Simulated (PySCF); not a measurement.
# How methods differ on the ionisation energy of Sg⁹¹⁺

Sg⁹¹⁺ [Ne] 3s2 3p3 (4S) → Sg⁹²⁺ [Ne] 3s2 3p2 (3P), as a difference of total energies. Calculation: PySCF 2.14, in an even-tempered Gaussian basis (16 s from 38 bohr⁻², ratio 2.5; 13 p from 49 bohr⁻², ratio 2.5; 4 d from 180 bohr⁻², ratio 2.7; 4 f from 280 bohr⁻², ratio 2.7); the spin-free X2C one-electron Hamiltonian (Gaussian nucleus). Correlated levels: outer shells: 1s2 frozen; virtual orbitals above 40 to 60 times the deepest correlated orbital energy dropped. The calculations carry no spin-orbit coupling.

```csv
method,ionisation energy (eV)
UHF,14833.8
MP2 (outer shells),14834.8
SCS-MP2 (outer shells),14834.5
CCSD (outer shells),14834.8
CCSD(T) (outer shells),14834.8
```

Spin-orbit coupling is strong in these open shells (close to jj coupling). The scalar numbers leave it out and a first-order estimate fails, so it can dominate the gap to the real levels.

The ground level that NIST lists for one species does not belong to the high-spin term computed here, so part of any gap is the choice of state.

Breit and QED terms and the two-electron picture change are absent.

For comparison: 14200 ± 300 eV (theoretical estimate listed by NIST; NIST Atomic Spectra Database, ionization energies).
